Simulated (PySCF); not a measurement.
B(Cl)(Me)(NH2) (CH₅BClN), SMILES B(Cl)(N)C. Atoms are numbered in the order given.

```xyz
9

B     -0.0878    -0.4165     0.0000
Cl     0.1462     1.3680     0.0000
C      1.1751    -1.3521     0.0000
H      1.8047    -1.1445     0.8817
H      0.9248    -2.4252     0.0000
H      1.8047    -1.1445    -0.8817
N     -1.4001    -0.8858     0.0000
H     -1.6242    -1.8736     0.0000
H     -2.2061    -0.2719     0.0000
```
Charge 0, spin multiplicity 1.

Geometry optimised at B3LYP-D3(BJ)/def2-SVP. Other conformers were not sampled.

All values below come from M06-2X/def2-TZVP (PySCF).

Atomic charges (e):

```
atom    IAO  Löwdin  meta-Löwdin
----  -----  ------  -----------
B1     0.29   -1.06         0.22
Cl2   -0.17    0.48        -0.17
C3    -0.58   -0.28        -0.46
H4     0.16    0.15         0.13
H5     0.14    0.14         0.11
H6     0.16    0.15         0.13
N7    -0.57    0.04        -0.46
H8     0.28    0.19         0.25
H9     0.28    0.19         0.25
```

Computed Mayer and Wiberg (Löwdin basis) orders of the bonds:
```tsv
bond	Mayer	Wiberg
B1–Cl2	1.22	1.99
B1–C3	1.02	1.34
C3–H4	0.95	0.86
C3–H5	0.96	0.87
C3–H6	0.95	0.86
B1–N7	1.39	1.89
N7–H8	0.91	0.89
N7–H9	0.90	0.89
```
